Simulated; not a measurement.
Reactions of `O[P]([AlH2])[SiH3]`.

Gas-phase electronic energies from the program, PBE0-D4/def2-TZVP geometries. CBS: MP2 limit from def2 TZ/QZ plus the TZ coupled-cluster correction, frozen cores. DFT in def2-TZVPP. For Br outer-core shells are correlated without core-valence functions, which leaves a few kJ/mol of doubt a bond. Scalar relativity is left out up to krypton. Each species was taken in one conformer, which may not be the lowest. Close contacts that the SMILES don't draw, and that count in the energies: S···Al 2.54 Å in `[AlH2][O]CS`.

| reaction | CCSD(T)/CBS(def2) (kcal/mol) |
| --- | --- |
| `O[P]([AlH2])[SiH3]` + `CCNC` → `CC[N](C)[AlH2]` + `OP[SiH3]` | -11.6 |
| `O[P]([AlH2])[SiH3]` + `OCS` → `[AlH2][O]CS` + `OP[SiH3]` | -28.8 |
| `O[P]([AlH2])[SiH3]` + `CCBr` → `[AlH2][CH2]CBr` + `OP[SiH3]` | ? |
| `O[P]([AlH2])[SiH3]` + `C=C[SiH2]S` → `C=C[SiH2][S][AlH2]` + `OP[SiH3]` | -20.1 |
| `O[P]([AlH2])[SiH3]` + `O[SiH3]` → `[AlH2][O][SiH3]` + `OP[SiH3]` | -28.7 |

**Question.** Fill in the missing values. (Estimate.)

**Answer.** Computed: `O[P]([AlH2])[SiH3]` + `CCBr` → `[AlH2][CH2]CBr` + `OP[SiH3]`: +13.0 kcal/mol.

Largest T1 diagnostic: 0.014, for `O[P]([AlH2])[SiH3]`.

Wall times of runs on species here (6 to 15 atoms): PBE0-D4/def2-TZVPP single point (12 runs), 0.8 to 6 s each; PBE0-D4/def2-TZVP vibrational analysis (10 runs), 22 s to 3.9 min each. They ran on 2 to 4 threads of various AMD EPYC, Arm Neoverse and Intel Xeon processors (where recorded). Some hosts were shared, so the times are rough. The program was a development build.
